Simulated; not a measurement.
Reactions of `FC[SiH](F)[SiH3]`.

Gas-phase electronic energies from the program, PBE0-D4/def2-TZVP geometries. CCSD(T)/CBS adds triple-zeta CCSD(T) − MP2 to the extrapolated MP2 energy (def2 sets, frozen cores). This one scheme is used for every species. DFT in def2-TZVPP. B3LYP here is the variant with VWN-RPA as its local correlation; programs differ in this. One conformer a species, not always the lowest.

```json
{"reaction": "`FC[SiH](F)[SiH3]` + `CN[SiH3]` → `CN([SiH3])CF` + `F[SiH2][SiH3]`", "r2SCAN-D4 (kJ/mol)": "2", "MP2/CBS(def2) (kJ/mol)": "2", "ωB97X-V (kJ/mol)": "0", "B3LYP-D4 (kJ/mol)": "3", "CCSD(T)/CBS(def2) (kJ/mol)": "3"}
{"reaction": "`FC[SiH](F)[SiH3]` + `OC(O)[SiH2]Cl` → `FC[SiH](F)Cl` + `OC(O)[SiH2][SiH3]`", "r2SCAN-D4 (kJ/mol)": "-22", "MP2/CBS(def2) (kJ/mol)": "-20", "ωB97X-V (kJ/mol)": "-18", "B3LYP-D4 (kJ/mol)": "-18", "CCSD(T)/CBS(def2) (kJ/mol)": "-19"}
{"reaction": "`FC[SiH](F)[SiH3]` → `C[SiH2][SiH](F)F`", "r2SCAN-D4 (kJ/mol)": "-257", "MP2/CBS(def2) (kJ/mol)": "-276", "ωB97X-V (kJ/mol)": "-250", "B3LYP-D4 (kJ/mol)": "-252", "CCSD(T)/CBS(def2) (kJ/mol)": "-263"}
{"reaction": "`FC[SiH](F)[SiH3]` + H₂ → `FC[SiH2]F` + SiH₄", "r2SCAN-D4 (kJ/mol)": "-19", "MP2/CBS(def2) (kJ/mol)": "-27", "ωB97X-V (kJ/mol)": "-27", "B3LYP-D4 (kJ/mol)": "-25", "CCSD(T)/CBS(def2) (kJ/mol)": "-26"}
{"reaction": "`FC[SiH](F)[SiH3]` → `FC[SiH3]` + `F[SiH]`", "r2SCAN-D4 (kJ/mol)": "223", "MP2/CBS(def2) (kJ/mol)": "211", "ωB97X-V (kJ/mol)": "211", "B3LYP-D4 (kJ/mol)": "195", "CCSD(T)/CBS(def2) (kJ/mol)": "200"}
{"reaction": "`FC[SiH](F)[SiH3]` + PH₃ → `F[SiH]([SiH3])P` + fluoromethane", "r2SCAN-D4 (kJ/mol)": "-45", "MP2/CBS(def2) (kJ/mol)": "-47", "ωB97X-V (kJ/mol)": "-38", "B3LYP-D4 (kJ/mol)": "-41", "CCSD(T)/CBS(def2) (kJ/mol)": "-43"}
{"reaction": "`FC[SiH](F)[SiH3]` + silanol → `F[SiH]([SiH3])O[SiH3]` + fluoromethane", "r2SCAN-D4 (kJ/mol)": "-143", "MP2/CBS(def2) (kJ/mol)": "-150", "ωB97X-V (kJ/mol)": "-142", "B3LYP-D4 (kJ/mol)": "-148", "CCSD(T)/CBS(def2) (kJ/mol)": "-147"}
{"reaction": "`FC[SiH](F)[SiH3]` + H₂O → `O[SiH](F)CF` + SiH₄", "r2SCAN-D4 (kJ/mol)": "-124", "MP2/CBS(def2) (kJ/mol)": "-129", "ωB97X-V (kJ/mol)": "-124", "B3LYP-D4 (kJ/mol)": "-124", "CCSD(T)/CBS(def2) (kJ/mol)": "-123"}
{"reaction": "`FC[SiH](F)[SiH3]` + `[OH][Al]([F])[Cl]` → `[F][Al]([Cl])[O][SiH3]` + `FC[SiH2]F`", "r2SCAN-D4 (kJ/mol)": "-105", "MP2/CBS(def2) (kJ/mol)": "-121", "ωB97X-V (kJ/mol)": "-109", "B3LYP-D4 (kJ/mol)": "-111", "CCSD(T)/CBS(def2) (kJ/mol)": "-113"}
{"reaction": "`FC[SiH](F)[SiH3]` + `[SiH3]CS` → `FCSC[SiH3]` + `F[SiH2][SiH3]`", "r2SCAN-D4 (kJ/mol)": "12", "MP2/CBS(def2) (kJ/mol)": "11", "ωB97X-V (kJ/mol)": "14", "B3LYP-D4 (kJ/mol)": "14", "CCSD(T)/CBS(def2) (kJ/mol)": "14"}
```

Largest T1 diagnostic: 0.015, for `F[SiH]`.

Wall-clock times of runs on species here (2 to 13 atoms): PBE0-D4/def2-TZVPP single point (24 runs), 0.05 to 5.5 s each on 2 to 4 threads; r2SCAN-D4/def2-TZVPP single point (24 runs), 0.2 to 7.5 s each on 2 to 4 threads; B3LYP-D4/def2-TZVPP single point (24 runs), 0.1 to 8 s each on 2 to 4 threads; PBE0-D4/def2-TZVP relaxation (24 runs), 0.15 to 78 s each on 2 to 4 threads; CCSD(T)/def2-TZVPP single point (24 runs), 0.1 s to 7.1 min each on 2 to 4 threads, plus one NVIDIA H100 GPU for one of the runs; PBE0-D4/def2-TZVP vibrational analysis (20 runs), 0.15 s to 3.5 min each on 2 to 4 threads. They ran on various AMD EPYC, Arm Neoverse and Intel Xeon processors (where recorded). Some hosts and some GPUs were shared, so the times are rough. The program was a development build.
